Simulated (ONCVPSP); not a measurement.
## What one change does to a pseudopotential (U, ONCV)

- Element: uranium (U)
- Generator: ONCVPSP 4.0.1
- Type: optimised norm-conserving Vanderbilt (ONCV)
- Functional: LDA (Perdew-Wang 92)
- Relativity: non-relativistic
- Frozen core: [Xe] 4f14
- Valence charge: 24
- Reference configuration: 5d10 5f3 6s2 6p6 6d1 7s2
- Partial waves: 6s+7s: rc 3.20 bohr, ncon 4, nbas 7, qcut 4.6 1/bohr, 2 projectors; 6p: rc 2.45 bohr, ncon 5, nbas 9, qcut 5.3 1/bohr, 2 projectors, debl 3 Ha; 5d+6d: rc 1.35 bohr, ncon 5, nbas 9, qcut 13.5 1/bohr, 2 projectors; 5f: rc 1.65 bohr, ncon 4, nbas 9, qcut 9.7 1/bohr, 2 projectors, debl 1.1 Ha
- Local potential: polynomial inside 1.25 bohr (lpopt 4, dvloc0 0 Ha)
- Core correction: none

All-electron outer shells of the reference configuration (LDA (PZ), non-relativistic, ld1.x):

```json
{"shell": "5p", "level (eV)": "-190.97", "outermost node (bohr)": "0.43", "outermost maximum (bohr)": "0.74"}
{"shell": "5d", "level (eV)": "-105.20", "outermost node (bohr)": "0.43", "outermost maximum (bohr)": "0.80"}
{"shell": "6s", "level (eV)": "-36.07", "outermost node (bohr)": "0.88", "outermost maximum (bohr)": "1.53"}
{"shell": "6p", "level (eV)": "-22.38", "outermost node (bohr)": "0.93", "outermost maximum (bohr)": "1.70"}
{"shell": "5f", "level (eV)": "-9.96", "outermost node (bohr)": "0.43", "outermost maximum (bohr)": "1.00"}
{"shell": "6d", "level (eV)": "-3.90", "outermost node (bohr)": "1.06", "outermost maximum (bohr)": "2.29"}
{"shell": "7s", "level (eV)": "-3.57", "outermost node (bohr)": "2.01", "outermost maximum (bohr)": "4.02"}
```

Change: local potential polynomial inside 1.25 bohr (lpopt 4, dvloc0 6.5 Ha).

Cutoffs: the cutoffs (Ha) at which the residual kinetic energy of the hardest occupied pseudo-wave falls to 1 and 0.1 mHa per electron; they do not see the model core or the augmentation charge, which bear on the density cutoff. Errors are all-electron minus pseudo energies relative to the spin-unpolarised reference configuration.

Predict the effect on cutoff, ghosts and configuration errors.

The potential gets neither clearly harder nor softer (41 Ha and 66 Ha → 41 Ha and 66 Ha); the bound ghost in s disappears; the lowest positive-energy flag moves from p at 78.4 eV to s at 20.9 eV; the errors of the 4 common tests hardly move; the range in which the s phases agree narrows (upper end 2.2 → 0.7); the range in which the p phases agree widens (upper end 2.8 → at the end of the scan). In the separable form a ghost depends on how the local part lies against the semilocal potential of the channel, so the choice of the local part can create or remove one.

| quantity | base | changed |
| --- | --- | --- |
| cutoff, loose | 41 Ha | 41 Ha |
| cutoff, tight | 66 Ha | 66 Ha |
| bound ghosts | s | none |
| GHOST(+) flags under 300 eV | p at 78.4 eV | s at 20.9 eV, p at 153.7 eV |
| error for 5d10 5f3 6s2 6p6 6d1 7s1, meV [ΔE 5.79 eV] | -0.3 | -0.2 |
| error for 5d10 5f3 6s2 6p6 6d1 7s0, meV [ΔE 16.30 eV] | -2.2 | -2.1 |
| error for 5d10 5f3 6s2 6p6 6d0 7s0, meV [ΔE 35.58 eV] | -2.2 | -1.9 |
| error for 5d10 5f3 6s2 6p6 6d2 7s0, meV [ΔE 4.98 eV] | -3.1 | -3.0 |
| s: phases at 3.24 bohr within 0.05 rad from the reference energy up to (Ha; the scan ends near 5) | 2.2 | 0.7 |
| p: phases at 2.49 bohr within 0.05 rad from the reference energy up to (Ha; the scan ends near 5) | 2.8 | to the end of the scan |
| d: phases at 1.37 bohr within 0.05 rad from the reference energy up to (Ha; the scan ends near 5) | to the end of the scan | to the end of the scan |
| f: phases at 1.68 bohr within 0.05 rad from the reference energy up to (Ha; the scan ends near 5) | to the end of the scan | to the end of the scan |

 A true bound ghost makes a file unfit for plane-wave use even where its test errors are small: the radial tests pick states by their node count and pass the ghost by.

The phases are scanned on a grid, which can step over a narrow ghost, so a range of agreement may be shorter than given.

Cost: of two timed runs behind this, the shorter took 5.2 s of wall time and the longer 5.5 s, on one thread (processor not recorded).
